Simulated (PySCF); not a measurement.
CH₅AlCl₂S, singlet, at the geometry of the source list. Base run: HF/6-31G in PySCF.

Input for PySCF:
```python
from pyscf import gto, scf, solvent

mol = gto.Mole()
mol.atom = '''
    Al    0.984800   -0.198500    0.052700
    Cl    2.123600   -1.249300   -1.278800
    Cl    1.237000   -0.645600    2.046900
    C     0.079100    1.508400   -0.425200
    H    -0.653200    1.814300    0.324800
    H    -0.442000    1.451400   -1.383800
    H     0.777100    2.340500   -0.516700
    S    -1.319000   -1.632000   -0.217800
    H    -0.879200   -2.507000    0.682200
    H    -1.908100   -0.882200    0.715600
'''
mol.basis = '6-31g'
mol.charge = 0
mol.spin = 0
mol.verbose = 4
mol.build()

mf = scf.RHF(mol)
mf.kernel()
```

Variants of this job, named by their change:

| change | ΔE vs base (kcal/mol) | dipole (D) | HOMO-LUMO gap (eV) |
|---|---|---|---|
| base | 0.000 | 3.95 | 14.25 |
| model = COSMO; solvent = methanol | -13.30 | 4.66 | 14.22 |
| model = IEF-PCM; solvent = methanol; vdw_scale = 1.0 | -28.63 | 4.70 | 14.25 |
| model = IEF-PCM; solvent = methanol; vdw_scale = 1.1 | -19.12 | 4.71 | 14.23 |
| model = ddCOSMO; solvent = methanol | -9.62 | 4.61 | 14.19 |
| model = IEF-PCM; solvent = water | -13.71 | 4.69 | 14.21 |
| model = IEF-PCM; solvent = methanol | -13.30 | 4.67 | 14.21 |
| model = IEF-PCM; solvent = dichloromethane | ___ | ___ | 14.22 |
| model = IEF-PCM; solvent = methanol; vdw_scale = 1.4 | ___ | ___ | ___ |
| model = SS(V)PE; solvent = methanol | ___ | ___ | 14.22 |
| model = IEF-PCM; solvent = methanol; r_probe = 0.5 | -5.25 | 4.44 | 14.19 |
| model = IEF-PCM; solvent = methanol; lebedev_order = 11 | -13.14 | 4.66 | 14.19 |

Problem. Complete the blanks.

Solution. 
- model = IEF-PCM; solvent = dichloromethane, ΔE vs base (kcal/mol): -11.56
- model = IEF-PCM; solvent = dichloromethane, dipole (D): 4.58
- model = IEF-PCM; solvent = methanol; vdw_scale = 1.4, ΔE vs base (kcal/mol): -7.17
- model = IEF-PCM; solvent = methanol; vdw_scale = 1.4, dipole (D): 4.53
- model = IEF-PCM; solvent = methanol; vdw_scale = 1.4, HOMO-LUMO gap (eV): 14.18
- model = SS(V)PE; solvent = methanol, ΔE vs base (kcal/mol): -12.95
- model = SS(V)PE; solvent = methanol, dipole (D): 4.64

The base is the gas phase, so ΔE is the electrostatic part of solvation at a fixed geometry, without cavity and dispersion terms.
